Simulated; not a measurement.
Sg III, configuration [Rn] 5f14 6d3 7s1.

Method: scalar-relativistic Kohn-Sham, PBE, spin-polarised, spherical densities, finite nucleus; open shells are filled with parallel spins first (spin-orbit coupling, left out, can overturn this in heavy ions); Fermi nuclear charge, rms radius 5.97 fm (estimated from 0.836 A^(1/3) + 0.57 fm); computed with a radial shooting solver on a logarithmic mesh with Libxc functionals.

Energy parts (Ry):
total: -80907.1032
kinetic: 102496.7090
electron-nucleus: -211387.2236
Hartree: 29210.8766
exchange-correlation: -1227.4653

Orbitals (lengths in bohr, moments of r in powers of bohr; <r^-3> diverges for s and p1/2; r(max) is where P^2 peaks):
orbital	occ.	eigenvalue (Ry)	r(max)	<r^-3>	<r>	<1/r>
1s up	1	-12180.10	0.006076	-	0.01087	163.2
1s down	1	-12180.10	0.006076	-	0.01087	163.2
2s up	1	-2415.370	0.03813	-	0.04558	38.56
2s down	1	-2415.365	0.03813	-	0.04558	38.56
2p up	3	-1883.069	0.03432	89220	0.04466	29.09
2p down	3	-1883.064	0.03432	89220	0.04466	29.09
3s up	1	-637.6947	0.1094	-	0.1184	13.93
3s down	1	-637.6929	0.1094	-	0.1184	13.93
3p up	3	-494.3533	0.1161	22920	0.1263	11.35
3p down	3	-494.3515	0.1161	22920	0.1263	11.35
3d up	5	-396.7339	0.09577	2179	0.1159	10.31
3d down	5	-396.7303	0.09577	2179	0.1159	10.31
4s up	1	-176.8631	0.2424	-	0.2530	6.108
4s down	1	-176.8585	0.2424	-	0.2530	6.108
4p up	3	-130.3507	0.2667	6482	0.2796	5.115
4p down	3	-130.3464	0.2667	6482	0.2796	5.115
4d up	5	-93.14719	0.2692	576.2	0.2886	4.596
4d down	5	-93.14201	0.2692	576.2	0.2886	4.597
4f up	7	-57.02561	0.2283	134.5	0.2762	4.250
4f down	7	-57.02083	0.2283	134.5	0.2762	4.250
5s up	1	-43.86882	0.4875	-	0.5059	2.864
5s down	1	-43.85811	0.4875	-	0.5059	2.864
5p up	3	-28.67405	0.5516	1761	0.5794	2.389
5p down	3	-28.66489	0.5517	1760	0.5794	2.389
5d up	5	-15.53537	0.6104	134.5	0.6617	2.022
5d down	5	-15.52589	0.6104	134.5	0.6615	2.023
5f up	7	-3.52228	0.7034	19.68	0.8641	1.518
5f down	7	-3.49242	0.7028	19.88	0.8572	1.527
6s up	1	-8.00474	0.9987	-	1.082	1.242
6s down	1	-7.94748	0.9966	-	1.077	1.249
6p up	3	-4.32846	1.220	291.3	1.369	0.9486
6p down	3	-4.20954	1.212	301.1	1.354	0.9609
6d up	3	-1.55429	1.693	11.06	2.053	0.6160
6d down	0	-1.36224	1.662	11.59	2.040	0.6237
7s up	1	-1.67009	2.370	-	2.633	0.4794
7s down	0	-1.46995	2.382	-	2.652	0.4748

The highest occupied level is 6d up at -21.147 eV. The electron density at the nucleus is 2.341e+07 e/bohr^3 (large components only). The spin density at the nucleus is 903.6 e/bohr^3 (1s 2.8, 2s -3.5, 3s 2.1, 4s 2.4, 5s 1.8, 6s -95.0, 7s 993.1). Spin moment in Bohr magnetons: 4. The density falls to 0.001 e/bohr^3 at r = 4.05 bohr. Summed over all electrons, <r^2> = 60.58 bohr^2, which gives a Langevin (diamagnetic) susceptibility term of -48 x 10^-6 cm^3/mol.

Timing: the run behind this took 0.47 s (wall time) on one thread (processor not recorded).
